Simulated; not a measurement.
Results of a calculation; reference values are marked as such.
The actinium ion Ac15+, configuration [Xe] 4f14 5d6.

Level of theory: non-relativistic Kohn-Sham, LB94 model potential, spin-polarised, spherical densities, point nucleus; open shells are filled with parallel spins first (spin-orbit coupling, left out, can overturn this in heavy ions); relativity is left out, which matters for an element this heavy (a radial shooting solver on a logarithmic mesh with Libxc functionals).

Energy parts (eV):
kinetic: 644725.71
electron-nucleus: -1509258.09
Hartree: 231744.41
(The LB94 potential has no energy functional, so no total or exchange-correlation energy is given.)

Orbitals (lengths in bohr, moments of r in powers of bohr; <r^-3> diverges for s and p1/2):
orbital,occ.,eigenvalue (eV),<r^-3>,<r^2>,<r>
1s up,1,-94253.69,-,0.0003852,0.01698
1s down,1,-94253.74,-,0.0003852,0.01698
2s up,1,-16467.33,-,0.005928,0.07115
2s down,1,-16466.88,-,0.005928,0.07115
2p up,3,-15929.28,25470,0.004354,0.06000
2p down,3,-15929.05,25470,0.004354,0.06000
3s up,1,-4307.251,-,0.03587,0.1775
3s down,1,-4307.094,-,0.03587,0.1775
3p up,3,-4044.158,5721,0.03277,0.1685
3p down,3,-4043.892,5720,0.03277,0.1685
3d up,5,-3551.220,1038,0.02487,0.1462
3d down,5,-3550.649,1038,0.02487,0.1462
4s up,1,-1263.962,-,0.1636,0.3817
4s down,1,-1263.542,-,0.1639,0.3819
4p up,3,-1143.788,1442,0.1647,0.3816
4p down,3,-1143.368,1439,0.1650,0.3819
4d up,5,-920.0275,239.5,0.1648,0.3790
4d down,5,-919.6267,239.0,0.1651,0.3793
4f up,7,-611.7743,60.51,0.1584,0.3681
4f down,7,-611.4974,60.43,0.1586,0.3684
5s up,1,-467.5325,-,0.6761,0.7793
5s down,1,-466.2924,-,0.6716,0.7765
5p up,3,-420.9678,359.7,0.7312,0.8092
5p down,3,-419.5053,365.6,0.7263,0.8062
5d up,5,-339.0088,52.12,0.8727,0.8814
5d down,1,-337.1679,53.11,0.8670,0.8781

The highest occupied level is 5d down at -337.17 eV. The density falls to 0.001 e/bohr^3 at r = 2.01 bohr. Summed over all electrons, <r^2> = 16.69 bohr^2, which gives a Langevin (diamagnetic) susceptibility term of -13.2 x 10^-6 cm^3/mol. Spin moment in Bohr magnetons: 4.

Cost: the run behind this needed 0.23 s of wall time on one thread (processor not recorded).
